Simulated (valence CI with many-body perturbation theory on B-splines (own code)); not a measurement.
## E1 transitions of Fm LXXXV

Method: valence CI with perturbative core correlation (CI+MBPT): six valence electrons over a frozen Dirac-Fock core [Ne], radial functions for each j: 9 s, 9 p, 8 d, 6 f, 3 g, 1 h, with the one-electron correlation potential Σ1 (screened to all orders), the two-electron term Σ2, the three-electron term Σ3, Breit, model QED; selected single and double excitations, second order for the rest, scaled by the run's own slope (own B-spline code, finite nucleus).

The last digits are not significant, and no measured levels were compared; by estimate large intervals hold to a few tenths of a per cent, small ones and those within an open d or f shell to about a per cent. Among the levels kept, up to 1400 cm⁻¹ of a level comes from second order outside the variational space, and about a tenth of that is noise between levels of different J, which matters for small intervals.

Lines 51 to 100 of 203 in falling wavelength, among levels below 18641 × 10³ cm⁻¹, chosen from the strongest by gf and those to the six lowest levels. Wavelengths and rates use the calculated energies. Electric multipoles are in the length gauge with retardation, E1 and E2 with the static RPA response of the core. Weak lines are less certain than strong ones. Lines between different terms over intervals too small for the method are left out, as are lines whose strength nearly cancels. The highest levels of a list are the least certain.

Levels are named by their leading jj configuration (3d3/2^4 stands for four electrons in 3d with j = 3/2), which in mixed levels can hold well under half, so a name can repeat and another be missing. Letters in brackets count levels of one name in rising energy.

| λ vac (Å) | Upper | Lower | A (s⁻¹) | log gf | Branch % |
| --- | --- | --- | --- | --- | --- |
| 37.31 | (3s^2 3p1/2^2 3d3/2 3d5/2) J=2 | (3s^2 3p1/2^2 3p3/2 3d5/2) J=1 | 1.28e+10 | -1.87 | 0.8 |
| 37.29 | (3s 3p1/2^2 3p3/2^2 3d3/2) J=1 [a] | (3s 3p1/2^2 3p3/2^3) J=2 | 5.35e+10 | -1.48 | 0.8 |
| 37.26 | (3s^2 3p1/2 3p3/2^2 3d3/2) J=2 [a] | (3s^2 3p1/2 3p3/2^3) J=1 | 7.57e+09 | -2.10 | 9.4 |
| 37.26 | (3s^2 3p1/2^2 3p3/2 3d3/2) J=1 | (3s^2 3p1/2^2 3p3/2^2) J=0 | 1.37e+10 | -2.07 | 29.4 |
| 37.22 | (3s 3p1/2^2 3p3/2^2 3d3/2) J=2 [c] | (3s^2 3p1/2 3p3/2^2 3d3/2) J=3 [b] | 1.79e+10 | -1.73 | 0.0 |
| 37.10 | (3s^2 3p1/2^2 3d3/2 3d5/2) J=3 | (3s^2 3p1/2^2 3p3/2 3d5/2) J=3 | 8.10e+09 | -1.93 | 0.5 |
| 37.08 | (3s 3p1/2^2 3p3/2^2 3d3/2) J=1 [b] | (3s^2 3p1/2 3p3/2^2 3d3/2) J=0 | 3.45e+10 | -1.67 | 0.3 |
| 37.00 | (3s^2 3p1/2 3p3/2^2 3d3/2) J=0 | (3s^2 3p1/2 3p3/2^3) J=1 | 3.70e+10 | -2.12 | 52.7 |
| 36.91 | (3s 3p1/2^2 3p3/2^2 3d3/2) J=3 [b] | (3s^2 3p1/2 3p3/2^2 3d3/2) J=4 | 1.22e+11 | -0.76 | 1.0 |
| 36.82 | (3s 3p1/2^2 3p3/2^2 3d3/2) J=1 [b] | (3s^2 3p1/2 3p3/2^2 3d3/2) J=2 [a] | 3.98e+10 | -1.62 | 0.4 |
| 36.32 | (3s^2 3p1/2^2 3d3/2 3d5/2) J=1 | (3s^2 3p1/2^2 3p3/2 3d5/2) J=1 | 6.99e+09 | -2.38 | 0.4 |
| 36.31 | (3s 3p1/2^2 3p3/2^2 3d3/2) J=3 [a] | (3s 3p1/2^2 3p3/2^3) J=2 | 2.55e+10 | -1.45 | 0.4 |
| 36.28 | (3s^2 3p1/2 3p3/2 3d3/2^2) J=1 | (3s^2 3p1/2 3p3/2^2 3d3/2) J=1 [b] | 2.64e+10 | -1.81 | 0.6 |
| 36.23 | (3s^2 3p1/2 3p3/2 3d3/2^2) J=2 | (3s^2 3p1/2 3p3/2^2 3d3/2) J=2 [a] | 5.96e+09 | -2.23 | 0.1 |
| 36.23 | (3s 3p1/2^2 3p3/2^2 3d3/2) J=0 | (3s^2 3p1/2 3p3/2^2 3d3/2) J=1 [b] | 2.01e+11 | -1.40 | 1.7 |
| 35.56 | (3s^2 3p1/2^2 3p3/2 3d3/2) J=2 | (3s^2 3p1/2^2 3p3/2^2) J=2 | 2.08e+10 | -1.71 | 100.0 |
| 35.54 | (3s 3p1/2^2 3p3/2^2 3d3/2) J=1 [c] | (3s^2 3p1/2 3p3/2^2 3d3/2) J=2 [b] | 1.26e+10 | -2.14 | 0.0 |
| 35.48 | (3s 3p1/2^2 3p3/2^2 3d3/2) J=1 [b] | (3s^2 3p1/2 3p3/2^2 3d3/2) J=1 [a] | 1.77e+10 | -2.00 | 0.2 |
| 35.41 | (3s^2 3p1/2^2 3d3/2 3d5/2) J=2 | (3s^2 3p1/2^2 3p3/2 3d5/2) J=3 | 1.51e+10 | -1.85 | 0.9 |
| 35.39 | (3s^2 3p1/2^2 3d3/2^2) J=2 | (3s^2 3p1/2^2 3p3/2 3d3/2) J=1 | 2.03e+10 | -1.72 | 32.7 |
| 35.35 | (3s^2 3p1/2 3p3/2 3d3/2^2) J=1 | (3s^2 3p1/2 3p3/2^2 3d3/2) J=0 | 6.26e+09 | -2.45 | 0.1 |
| 35.33 | (3s^2 3p1/2^2 3d3/2^2) J=2 | (3s^2 3p1/2^2 3p3/2 3d3/2) J=3 | 1.74e+10 | -1.79 | 28.1 |
| 35.04 | (3s 3p1/2^2 3p3/2^2 3d3/2) J=2 [b] | (3s^2 3p1/2 3p3/2^2 3d3/2) J=1 [b] | 1.01e+10 | -2.03 | 0.1 |
| 34.96 | (3s 3p1/2^2 3p3/2^2 3d3/2) J=2 [c] | (3s^2 3p1/2 3p3/2^2 3d3/2) J=2 [b] | 8.03e+09 | -2.13 | 0.0 |
| 34.95 | (3s 3p1/2^2 3p3/2^2 3d3/2) J=2 [b] | (3s^2 3p1/2 3p3/2^2 3d3/2) J=3 [a] | 1.90e+10 | -1.76 | 0.1 |
| 34.89 | (3s^2 3p1/2^2 3d3/2 3d5/2) J=4 | (3s^2 3p1/2^2 3p3/2 3d5/2) J=3 | 8.82e+09 | -1.84 | 0.5 |
| 34.52 | (3s^2 3p1/2^2 3d3/2 3d5/2) J=3 | (3s^2 3p1/2^2 3p3/2 3d5/2) J=2 | 1.51e+10 | -1.72 | 1.0 |
| 34.47 | (3s^2 3p1/2 3p3/2 3d3/2^2) J=3 | (3s^2 3p1/2 3p3/2^2 3d3/2) J=4 | 5.90e+09 | -2.13 | 0.0 |
| 34.36 | (3s^2 3p1/2 3p3/2 3d3/2^2) J=4 | (3s^2 3p1/2 3p3/2^2 3d3/2) J=4 | 1.08e+10 | -1.76 | 0.1 |
| 34.28 | (3s^2 3p1/2^2 3p3/2 3d3/2) J=3 | (3s^2 3p1/2^2 3p3/2^2) J=2 | 8.09e+09 | -2.00 | 100.0 |
| 34.23 | (3s^2 3p1/2^2 3p3/2 3d3/2) J=1 | (3s^2 3p1/2^2 3p3/2^2) J=2 | 3.29e+10 | -1.76 | 70.6 |
| 34.20 | (3s^2 3p1/2 3p3/2^2 3d3/2) J=2 [b] | (3s^2 3p1/2 3p3/2^3) J=2 | 1.15e+10 | -2.00 | 0.5 |
| 34.06 | (3s^2 3p1/2^2 3d3/2^2) J=2 | (3s^2 3p1/2^2 3p3/2 3d3/2) J=2 | 2.43e+10 | -1.67 | 39.2 |
| 33.56 | (3s^2 3p1/2 3p3/2 3d3/2^2) J=4 | (3s^2 3p1/2 3p3/2^2 3d3/2) J=3 [a] | 8.39e+09 | -1.89 | 0.1 |
| 33.31 | (3s^2 3p1/2 3p3/2 3d3/2^2) J=2 | (3s 3p1/2^2 3p3/2^3) J=2 | 2.87e+09 | -2.62 | 0.1 |
| 33.26 | (3s^2 3p1/2^2 3d3/2 3d5/2) J=3 | (3s^2 3p1/2^2 3p3/2 3d5/2) J=4 | 1.14e+10 | -1.88 | 0.7 |
| 32.73 | (3s^2 3p1/2 3p3/2 3d3/2^2) J=3 | (3s^2 3p1/2 3p3/2^2 3d3/2) J=2 [a] | 9.85e+09 | -1.96 | 0.0 |
| 32.66 | (3s 3p1/2^2 3p3/2^2 3d3/2) J=1 [c] | (3s^2 3p1/2 3p3/2^2 3d3/2) J=1 [b] | 1.60e+10 | -2.12 | 0.0 |
| 32.28 | (3s^2 3p1/2 3p3/2^2 3d3/2) J=3 [b] | (3s^2 3p1/2 3p3/2^3) J=2 | 4.08e+09 | -2.35 | 0.0 |
| 32.27 | (3s^2 3p1/2^2 3d3/2 3d5/2) J=1 | (3s^2 3p1/2^2 3p3/2 3d5/2) J=2 | 2.67e+10 | -1.90 | 1.5 |
| 32.20 | (3s 3p1/2^2 3p3/2^2 3d3/2) J=3 [b] | (3s 3p1/2^2 3p3/2^3) J=2 | 3.10e+09 | -2.47 | 0.0 |
| 32.09 | (3s 3p1/2^2 3p3/2^2 3d3/2) J=2 [c] | (3s^2 3p1/2 3p3/2^2 3d3/2) J=3 [a] | 3.63e+10 | -1.55 | 0.1 |
| 31.88 | (3s^2 3p1/2^2 3d3/2^2) J=0 | (3s^2 3p1/2^2 3p3/2 3d3/2) J=1 | 8.60e+10 | -1.88 | 100.0 |
| 31.72 | (3s 3p1/2^2 3p3/2^2 3d3/2) J=1 [c] | (3s^2 3p1/2 3p3/2^2 3d3/2) J=2 [a] | 2.81e+10 | -1.90 | 0.1 |
| 31.47 | (3s^2 3p1/2^2 3d3/2 3d5/2) J=4 | (3s^2 3p1/2^2 3p3/2 3d5/2) J=4 | 3.63e+10 | -1.31 | 2.1 |
| 31.37 | (3s 3p1/2^2 3p3/2^2 3d3/2) J=2 [b] | (3s 3p1/2^2 3p3/2^3) J=2 | 6.39e+09 | -2.33 | 0.1 |
| 31.25 | (3s 3p1/2^2 3p3/2^2 3d3/2) J=2 [c] | (3s^2 3p1/2 3p3/2^2 3d3/2) J=2 [a] | 6.58e+09 | -2.32 | 0.0 |
| 31.00 | (3s^2 3p1/2 3p3/2^2 3d3/2) J=2 [c] | (3s^2 3p1/2 3p3/2^3) J=2 | 5.91e+09 | -2.37 | 0.0 |
| 29.33 | (3s^2 3p1/2 3p3/2^2 3d3/2) J=1 [c] | (3s^2 3p1/2 3p3/2^3) J=1 | 1.95e+10 | -2.12 | 0.0 |
| 28.73 | (3s^2 3p1/2 3p3/2^2 3d3/2) J=1 [d] | (3s^2 3p1/2 3p3/2^3) J=2 | 9.51e+09 | -2.45 | 0.0 |

(1) How does gf follow from A for the line at 36.82 Å?

Results:

(1) gf = 1.4992 × (2J+1)_upper × A / σ², with σ = 2716167 cm⁻¹ and 2J+1 = 3: gf = 0.0243.

The run behind this took 12 min on one thread of Intel Xeon at 2.3 GHz. The host was shared, so the time is rough.
